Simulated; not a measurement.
**Reading a saddle point**

A first-order saddle point of Si$_{2}$H$_{10}$O$_{3}$, singlet, PBE0-D4/def2-TZVP, with one imaginary mode of 1107i cm⁻¹:

```csv
atom,x (Å),y (Å),z (Å)
Si1,1.0861,0.6612,-0.2214
H2,0.0208,-0.0429,0.9464
O3,1.0709,-0.8075,-0.9848
Si4,0.4164,-2.2446,-0.5380
H5,1.8038,1.4083,-1.3198
H6,2.0068,0.8883,0.9271
H7,-1.3009,1.5387,0.2186
O8,-0.2611,1.8201,-0.3572
H9,-1.1006,0.2696,1.0679
O10,-1.9940,0.8879,0.9105
H11,0.9201,-2.7009,0.7849
H12,-1.0688,-2.1668,-0.4792
H13,0.8033,-3.2390,-1.5701
H14,-0.2092,2.3936,-1.1261
H15,-2.1937,1.3339,1.7412
```

Basis: def2-TZVPP and def2-QZVPP; cores frozen in the correlated methods. Extrapolation: Hartree–Fock as exp(−7.88 √X), correlation as X^−2.97.

Task: Which contacts change along the imaginary mode, and what lies on either side? (A judgement: the text doesn't fix the answer.)

Result: Computed: The step is Si₂H₆O ([SiH3][O][SiH3]) + H₂O + H₂O → Si₂H₆O₂ ([OH][SiH2][O][SiH3]) + H₂O + H₂, with the molecules in contact on both sides. Shortening one way: Si1–O8, H2–H9, H7–O10; lengthening the same way: Si1–H2, H7–O8, H9–O10.
| pair | one side (Å) | saddle (Å) | other side (Å) |
| --- | --- | --- | --- |
| Si1–O8 | 2.67 | 1.78 | 1.66 |
| H2–H9 | 2.21 | 1.17 | 0.75 |
| H7–O10 | 1.85 | 1.18 | 0.97 |
| Si1–H2 | 1.49 | 1.73 | 4.68 |
| H7–O8 | 0.97 | 1.22 | 1.98 |
| H9–O10 | 0.96 | 1.10 | 2.95 |

Task: Which side is lower, and how far does the saddle lie above each? (To be estimated.)

Result: Computed: The side with Si1–O8, H2–H9, H7–O10 short is lower by 0.829 eV; the saddle lies 2.201 eV above it and 1.373 eV above the other (CCSD(T) at an estimated basis limit (MP2 extrapolated from triple and quadruple zeta, plus CCSD(T) − MP2 in triple zeta); electronic energies).

The T1 diagnostic stays at or below 0.012.

Labels in which every atom is bracketed show which atoms are joined, not bond orders.

For scale, one of the runs: CCSD(T)/def2-TZVPP, 317 basis functions, launched by `dft run in.yaml --threads 8 --pin off --events-out ev --progress --plain --max-ram 19148MiB`. Hardware: 8 CPU threads of an AMD EPYC 7B13, shared host. Wall time 3.2 min; peak host memory 12 GiB.
